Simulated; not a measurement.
Reactions of `FCC=CC(F)F`.

Isolated molecules relaxed with PBE0-D4/def2-TZVP; ΔE leaves out vibrations. CCSD(T)/CBS is the MP2 limit (def2-TZVPP, def2-QZVPP) plus CCSD(T) − MP2 in def2-TZVPP, frozen cores. This one scheme is used for every species, atoms too. For atomizations the MP2-based limit and the directly extrapolated one differ by several kJ/mol either way, and by 10 to 25 for some Ge, Se and Sn compounds, so smaller differences from it don't rank the levels. Double bonds are as drawn, so ΔE can hold a change between cis and trans. Functionals use def2-TZVPP. No spin–orbit coupling; open shells (•) take unrestricted orbitals. Spin–orbit coupling would lower the free atoms: a little for C, F. For Br outer-core shells are correlated without core-valence functions, so the limit isn't a true one: a few kJ/mol of doubt a bond, and 10 to 20 or more in all where bonds break to atoms. Scalar relativity is left out up to krypton. Each species was taken in one conformer, which may not be the lowest.

```
                                                        reaction  CCSD/CBS(def2) (eV)  r2SCAN-D4 (eV)  HF/CBS(def2) (eV)  B2PLYP (eV)  CCSD(T)/CBS(def2) (eV)
                               `FC/C=C/C(F)F` → `C/C=C/C(F)(F)F`                -0.66           -0.75              -0.67        -0.66                   -0.67
`FC/C=C/C(F)F` + `[OH][AlH][OH]` → `[OH][AlH][O]CF` + `C=CC(F)F`                 0.22            0.18               0.07         0.17                    0.22
         `FC/C=C/C(F)F` + `C[SiH2]O` → `C[SiH2]OC(F)F` + `C=CCF`                 0.03           -0.02              -0.10         0.01                    0.04
                               `FC/C=C/C(F)F` → `C/C=C(\F)C(F)F`                -0.06           -0.14              -0.01        -0.09                   -0.07
                             `FC/C=C/C(F)F` → 4 C• + 3 F• + 5 H•                50.48           51.70              37.13        50.96                   51.38
                      `FC/C=C/C(F)F` + HBr → `FC/C=C/Br` + `FCF`                 0.41            0.42               0.43         0.35                    0.39
                                  `FC/C=C/C(F)F` → `FC1CCC1(F)F`                -0.02           -0.05               0.17         0.08                   -0.02
                           `FC/C=C/C(F)F` → `C=CC(F)F` + `[CH]F`                 3.89            4.17               3.46         3.91                    3.91
                   `FC/C=C/C(F)F` + `C=N` → `C=N/C=C/CF` + `FCF`                 0.14            0.06               0.11         0.06                    0.12
```

Largest T1 diagnostic: 0.018, for `[CH]F`.

Wall times of runs on species here (2 to 12 atoms): PBE0-D4/def2-TZVPP single point (16 runs), 0.45 to 6 s each on 2 to 4 threads; r2SCAN-D4/def2-TZVPP single point (16 runs), 0.75 to 7.5 s each on 2 to 4 threads; CCSD(T)/def2-QZVPP single point (7 runs), 6.5 to 23 s each on 2 to 4 threads, plus one NVIDIA H100 GPU for 2 of the runs; MP2/def2-QZVPP single point (9 runs), 18 to 57 s each on 2 to 4 threads; CCSD(T)/def2-TZVPP single point (16 runs), 0.89 s to 12 min each on 2 to 4 threads, plus one NVIDIA H100 GPU for one of the runs; PBE0-D4/def2-TZVP vibrational analysis (14 runs), 3.5 s to 4.9 min each on 2 to 4 threads. They ran on various AMD EPYC, Arm Neoverse and Intel Xeon processors (where recorded). Some hosts and some GPUs were shared with other jobs. The program was a development build.
